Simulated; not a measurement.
The structure below was handed to an optimiser as a first guess. AlH4, start shape: trigonal monopyramidal.

```xyz
5

Al     0.0000     0.0000    -0.3181
H      0.0000     0.0000     1.2723
H      1.5904     0.0000    -0.3181
H     -0.7952     1.3773    -0.3181
H     -0.7952    -1.3773    -0.3181
```
Charge 0, spin multiplicity 2.

Describe the outcome of relaxing it with frozen-core CCSD(T)/def2-TZVP, unrestricted.

After 9 energy evaluations the energy has fallen by 0.424 eV and it ends as a complex of AlH3 + H (closest contact Al1···H2 2.2 Å), SMILES [AlH3].[H]. Against the intended bonding: No longer counted as bonds: Al1–H2 (1.59 → 2.24 Å). The end point (C3v): minimum.

Final geometry:
```xyz
5

Al     0.0000     0.0000    -0.4284
H      0.0000     0.0000     1.8162
H      1.5829     0.0000    -0.4626
H     -0.7915     1.3709    -0.4627
H     -0.7915    -1.3709    -0.4627
```

At the end point <S²> of the reference = 0.75. Which piece holds the spin is not read from the run. Bonds are judged by distance (1.2 times the sum of covalent radii, 1.32 for bridging hydrogen, 1.5 where pieces are held stiffly; atoms across a flat four-ring of two O, N, S or halogen bridges, and doubly bridged s-block atoms, are not joined).
